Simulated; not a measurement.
Stepwise reaction of `COB(O)O` with hydrogen sulfide, as a gas-phase model of exchange steps in deposition or etching. ΔE in kJ/mol.

Gas-phase electronic energies from the program, PBE0-D4/def2-TZVP geometries. CCSD(T)/CBS adds triple-zeta CCSD(T) − MP2 to the extrapolated MP2 energy (def2 sets, frozen cores). This one scheme is used for every species. Functionals use def2-TZVPP. B3LYP here is the variant with VWN-RPA as its local correlation; programs differ in this. Each species was taken in one conformer, which may not be the lowest.

```csv
step,reaction,PBE-D4,B3LYP-D4,ωB97M-V,CCSD(T)/CBS
1,`COB(O)O` + H₂S → `COB(O)S` + H₂O,53.4,65.0,65.3,60.0
```

**Question.** Give the row of step 2, `COB(O)S` + H₂S → `COB(S)S` + H₂O. (Estimate.)

**Answer.** The calculation gave: 
```json
{"step": "2", "reaction": "`COB(O)S` + H₂S → `COB(S)S` + H₂O", "PBE-D4": "50.7", "B3LYP-D4": "61.3", "ωB97M-V": "63.2", "CCSD(T)/CBS": "55.2"}
```

**Question.** By hand: ΔE of the 2 steps together at CCSD(T)/CBS.

**Answer.** (60.0) + (55.2) = 115.2 kJ/mol, or 57.6 kJ/mol a step.

In ΔE the steps differ by no more than 4.8 kJ/mol. All are uphill at CCSD(T)/CBS. PBE-D4 differs from CCSD(T)/CBS by -6.6 to -4.5 kJ/mol a step. Isolated molecules leave out the surface, adducts and barriers. Largest T1 diagnostic: 0.013.

Wall-clock times of runs on species here (3 to 10 atoms): B97M-V/def2-TZVPP single point (3 runs), 0.55 to 5.5 s each on 2 to 4 threads; PBE0-D4/def2-TZVP relaxation (5 runs), 0.6 to 59 s each on 2 to 4 threads, plus one NVIDIA H100 GPU for 2 of the runs. They ran on AMD EPYC 7R13 or Arm Neoverse V2 (where recorded). Some hosts and some GPUs were shared, and the program was a development build.
